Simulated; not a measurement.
Rg65+, configuration [Kr] 4d10 (not the ground configuration).

Calculated with a radial shooting solver on a logarithmic mesh with Libxc functionals: Dirac Kohn-Sham, PBEsol, spin-unpolarised, spherical densities, finite nucleus; Fermi nuclear charge, rms radius 6.05 fm (estimated from 0.836 A^(1/3) + 0.57 fm).

Energy parts (eV):
| part | energy |
|---|---|
| total | -1163878.03 |
| kinetic | 1678891.46 |
| electron-nucleus | -3043494.90 |
| Hartree | 214847.17 |
| exchange-correlation | -14121.76 |

Orbitals (lengths in bohr, moments of r in powers of bohr):
orbital  occ.  eigenvalue (eV)       <r^4>
1s1/2       2        -190424.8   6.632e-08
2s1/2       2        -41500.27   7.992e-06
2p1/2       2        -40545.35   4.172e-06
2p3/2       4        -30247.38  0.00001219
3s1/2       2        -13767.62   0.0002786
3p1/2       2        -13305.40   0.0002241
3p3/2       4        -10776.99   0.0004726
3d3/2       4        -10061.13   0.0002823
3d5/2       6        -9621.080   0.0003406
4s1/2       2        -6199.845    0.004317
4p1/2       2        -5982.427    0.004050
4p3/2       4        -5151.053    0.007152
4d3/2       4        -4822.131    0.006206
4d5/2       6        -4675.374    0.007072

The highest occupied level is 4d5/2 at -4675.4 eV. Summed over all electrons, <r^2> = 1.452 bohr^2, which gives a Langevin (diamagnetic) susceptibility term of -1.15 x 10^-6 cm^3/mol. The density falls to 0.001 e/bohr^3 at r = 0.72 bohr. The electron density at the nucleus is 3.186e+07 e/bohr^3.

Timing: the calculation behind this took 0.14 s (wall time) on one thread of Intel Xeon Platinum 8259CL. The host was shared with other jobs, which can slow a run.
